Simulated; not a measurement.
Ru4+, configuration [Ar] 3d10 4s2 4p5.75 4d4 5d0.25 (fractional occupations, a model configuration).

All-electron calculation, scalar-relativistic Kohn-Sham, r2SCAN, spin-polarised, spherical densities, finite nucleus; open shells are filled with parallel spins first (spin-orbit coupling, left out, can overturn this in heavy ions); meta-GGA in the generalised Kohn-Sham scheme; Fermi nuclear charge, rms radius 4.4809 fm. Program: a radial shooting solver on a logarithmic mesh with Libxc functionals.

Energy parts (hartree):
total: -4527.10751
kinetic: 4681.80867
electron-nucleus: -10840.67684
Hartree: 1764.02329
exchange-correlation: -132.26264

Orbitals (lengths in bohr, moments of r in powers of bohr; r(90%) holds 90 % of the orbital's charge):
| orbital | occ. | eigenvalue (hartree) | r(90%) |
|---|---|---|---|
| 1s up | 1 | -809.9176 | 0.0599 |
| 1s down | 1 | -809.9157 | 0.0599 |
| 2s up | 1 | -118.7058 | 0.225 |
| 2s down | 1 | -118.6651 | 0.225 |
| 2p up | 3 | -106.4283 | 0.207 |
| 2p down | 3 | -106.3970 | 0.207 |
| 3s up | 1 | -22.78622 | 0.592 |
| 3s down | 1 | -22.77299 | 0.592 |
| 3p up | 3 | -18.71821 | 0.606 |
| 3p down | 3 | -18.70003 | 0.606 |
| 3d up | 5 | -12.19741 | 0.610 |
| 3d down | 5 | -12.16287 | 0.610 |
| 4s up | 1 | -4.91558 | 1.45 |
| 4s down | 1 | -4.73658 | 1.45 |
| 4p up | 3 | -3.75752 | 1.60 |
| 4p down | 2.75 | -3.56720 | 1.60 |
| 4d up | 4 | -2.05472 | 2.03 |
| 4d down | 0 | -1.84659 | 2.04 |
| 5d up | 0.25 | -0.79719 | 5.03 |

The highest occupied level is 5d up at -21.693 eV. The configuration is held as typed, so some empty levels lie below it. The spin density at the nucleus is -4.466 e/bohr^3 (1s -0.204, 2s -2.075, 3s 1.955, 4s -4.142). The density falls to 0.001 e/bohr^3 at r = 3.29 bohr. Spin moment in Bohr magnetons: 4.5. Summed over all electrons, <r^2> = 25.33 bohr^2, which gives a Langevin (diamagnetic) susceptibility term of -20.1 x 10^-6 cm^3/mol.

The calculation behind this took 0.24 s of wall time on one thread (processor not recorded).
